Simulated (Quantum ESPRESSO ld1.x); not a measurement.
All-electron atom: the nitrogen ion N4+ in [He] 2s1 (the NIST ground configuration).

Calculated with ld1.x of Quantum ESPRESSO 7.5: scalar-relativistic Kohn-Sham, LDA (Slater exchange, VWN5 correlation), spin-polarised, spherical densities, point nucleus; open shells are filled with parallel spins first.

Energy parts (hartree):
| part | energy |
|---|---|
| total | -47.9523 |
| kinetic | 47.8600 |
| electron-nucleus | -102.6152 |
| Hartree | 11.0469 |
| exchange-correlation | -4.2441 |

Orbitals (lengths in bohr, moments of r in powers of bohr; <r^-3> diverges for s and p1/2):
| orbital | occ. | eigenvalue (hartree) | <r^-3> |
|---|---|---|---|
| 1s up | 1 | -17.5252 | - |
| 1s down | 1 | -17.4735 | - |
| 2s up | 1 | -3.27175 | - |
| 2s down | 0 | -3.04744 | - |

The highest occupied level is 2s up at -89.029 eV. The density falls to 0.001 e/bohr^3 at r = 2.15 bohr. Summed over all electrons, <r^2> = 1.430 bohr^2, which gives a Langevin (diamagnetic) susceptibility term of -1.13 x 10^-6 cm^3/mol.

Timing: the calculation behind this took 0.69 s of wall time on one thread (processor not recorded).
